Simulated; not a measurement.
A set of 12 reactions (ligand exchange), with CCSD(T)/CBS values in kJ/mol:

| reaction | ΔE |
| --- | --- |
| `[OH][GeH2][SiH3]` + `N[SiH3]` → `[OH][GeH2][NH][SiH3]` + SiH₄ | -23.2 |
| `BS[CH2][GeH3]` + `N[SiH](O)O` → `O[SiH](O)[NH][GeH3]` + `BSC` | -23.7 |
| `O[SiH](F)[S][GeH3]` + `O[SiH2]S` → `O[SiH2][S][GeH3]` + `O[SiH](F)S` | 2.5 |
| `[SiH3][O][GaH2]` + `OC(F)[SiH3]` → `FC([SiH3])O[SiH3]` + `[OH][GaH2]` | 18.3 |
| `OBO` + H–F → `OBF` + H₂O | -14.3 |
| `[OH][Al]([F])[CH2]CF` + H–F → `[OH][Al]([F])[F]` + `CCF` | -175.1 |
| `[F][Zn][CH2]BCl` + HCl → `[F][Zn][Cl]` + `CBCl` | -99.7 |
| `N[SiH2][SiH](O)F` + `C=N` → `C=N[SiH2]N` + `O[SiH2]F` | -66.2 |
| `C=C[SiH2]N[SiH](Cl)Cl` + `BN` → `BN[SiH2]C=C` + `N[SiH](Cl)Cl` | 17.6 |
| `[CH3][SnH2][SiH2]S` + `C[SeH]` → `C[Se][SiH2]S` + `[CH3][SnH3]` | -41.0 |
| `F[SiH](F)[SiH3]` + `OCO` → `OCO[SiH3]` + `F[SiH2]F` | -86.3 |
| `N[SiH](Cl)O[SiH3]` + `N[SiH](F)S` → `N[Si@H](F)S[Si@@H](N)Cl` + `O[SiH3]` | 63.5 |

Isolated molecules relaxed with PBE0-D4/def2-TZVP; ΔE leaves out vibrations. CBS: MP2 limit from def2 TZ/QZ plus the TZ coupled-cluster correction, frozen cores. Small cases extrapolate CCSD(T) itself. DFT in def2-TZVPP. B3LYP here is the variant with VWN-RPA as its local correlation; programs differ in this. def2 core potentials past Kr. For Ga, Ge, Se, Sn outer-core shells are correlated without core-valence functions, which leaves a few kJ/mol of doubt a bond. Scalar relativity is left out up to krypton. One conformer a species, not always the lowest.

Give the mean, mean absolute and largest difference (level minus CCSD(T)/CBS, kJ/mol) for: PBE-D4, PBE0-D4, B3LYP-D4, ωB97X-V, ωB97M-V, B2PLYP, r2SCAN, PBE0, B3LYP, MP2/def2-TZVPP, CCSD/def2-TZVPP, HF/def2-QZVPP, HF/CBS(def2), CCSD/CBS(def2). (An estimate is asked.)

The calculation gave: 
| level | mean | mean absolute | largest |
| --- | --- | --- | --- |
| PBE-D4 | 7.2 | 10.4 | 26.9 |
| PBE0-D4 | 4.7 | 6.7 | 18.7 |
| B3LYP-D4 | 1.2 | 2.6 | 5.4 |
| ωB97X-V | 0.3 | 1.9 | 4.9 |
| ωB97M-V | 0.0 | 1.9 | 4.1 |
| B2PLYP | -1.5 | 3.5 | -7.9 |
| r2SCAN | 1.1 | 3.4 | 9.5 |
| PBE0 | 4.0 | 5.9 | 18.5 |
| B3LYP | 0.0 | 4.3 | 9.9 |
| MP2/def2-TZVPP | -2.0 | 5.2 | 14.6 |
| CCSD/def2-TZVPP | -0.6 | 3.2 | 8.0 |
| HF/def2-QZVPP | -10.8 | 17.4 | -40.3 |
| HF/CBS(def2) | -10.9 | 17.5 | -41.0 |
| CCSD/CBS(def2) | -1.0 | 2.3 | -6.2 |

The largest T1 diagnostic in the set is 0.016, for `[F][Zn][Cl]` (customary mark 0.02).

CCSD(T)/CBS is a level of theory with its own doubt, and the functionals carry their triple-zeta basis error, so these figures describe this set and don't rank the functionals.

Wall times of runs on species here (2 to 14 atoms): PBE-D4/def2-TZVPP single point (47 runs), 0.2 to 11 s each on 2 to 4 threads, plus one NVIDIA H100 GPU for 4 of the runs; B97M-V/def2-TZVPP single point (34 runs), 0.45 to 26 s each on 2 to 4 threads, plus one NVIDIA H100 GPU for one of the runs; MP2/def2-QZVPP single point (32 runs), 4.3 to 43 s each on 2 to 4 threads, plus one NVIDIA H100 GPU for 4 of the runs; PBE0-D4/def2-TZVP vibrational analysis (34 runs), 0.8 s to 6.2 min each on 2 to 4 threads, plus one NVIDIA H100 GPU for one of the runs. They ran on various AMD EPYC, Arm Neoverse and Intel Xeon processors (where recorded). Some hosts and some GPUs were shared with other jobs. The program was a development build.
